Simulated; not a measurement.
The numbers below are computed, except where a source is named.
All-electron atom: Al4+ in [He] 2s2 2p5. Level of theory: Dirac Kohn-Sham, PBE, spin-unpolarised, spherical densities, finite nucleus; open shells are shared between the two j in proportion to 2j + 1; Fermi nuclear charge, rms radius 3.061 fm (a radial shooting solver on a logarithmic mesh with Libxc functionals).

Normalised radial functions P(r) = r R(r) (large component), r in bohr:

r	3s1/2
0.003852	0.0352
0.004858	0.0438
0.006127	0.0542
0.007726	0.0669
0.009744	0.0820
0.01229	0.0998
0.0155	0.1204
0.01954	0.1434
0.02465	0.1683
0.03108	0.1934
0.0392	0.2163
0.04983	0.2335
0.06284	0.2383
0.07925	0.2244
0.09995	0.1842
0.126	0.1115
0.159	0.0041
0.2005	-0.1315
0.2528	-0.2760
0.3188	-0.3961
0.4021	-0.4475
0.5071	-0.3877
0.6395	-0.1958
0.8064	0.1083
1.017	0.4548
1.283	0.7361
1.617	0.8447
2.04	0.7390
2.572	0.4937
3.244	0.2448
4.091	0.0855
5.16	0.0194

3s1/2 (empty): eigenvalue -48.250 eV, 2 radial nodes at r = 0.160, 0.748 bohr, <r> = 1.80 bohr, 90 % of the charge inside 2.64 bohr.

Run time: the calculation behind this took 0.04 s on one thread (processor not recorded).
